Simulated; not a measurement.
Correlation energies of `F[SiH]1C[SiH2]O1` by basis set

```xyz
10

F    -0.893    0.958   -2.139
Si    0.040    0.952   -0.851
C     0.611   -0.756   -0.338
Si   -0.469   -0.387    1.164
O    -0.846    1.129    0.537
H     1.027    2.034   -1.043
H     0.285   -1.572   -0.984
H     1.677   -0.855   -0.135
H     0.248   -0.273    2.458
H    -1.679   -1.230    1.329
```

Charge 0, multiplicity 1. All single points use the PBE0-D4/def2-TZVP geometry. Frozen core, restricted reference. CBS rows extrapolate triple and quadruple zeta; past MP2 they add the triple-zeta difference.

```
     basis     HF (Eh)  MP2 corr.  CCSD corr.       (T)  CCSD(T) total
def2-TZVPP  -793.22773   -0.88847    -0.92177  -0.03314     -794.18264
def2-QZVPP  -793.25692   -0.96161           –         –              –
 CBS(def2)  -793.26094   -1.01578    -1.04908     as TZ     -794.34316
```

Wall-clock times of runs on this molecule (10 atoms): PBE0-D4/def2-TZVPP single point, 2.1 s; CCSD(T)/def2-TZVPP single point, 92 s. They ran on 4 threads of Arm Neoverse V2. The hosts were shared with other jobs. The program was a development build.
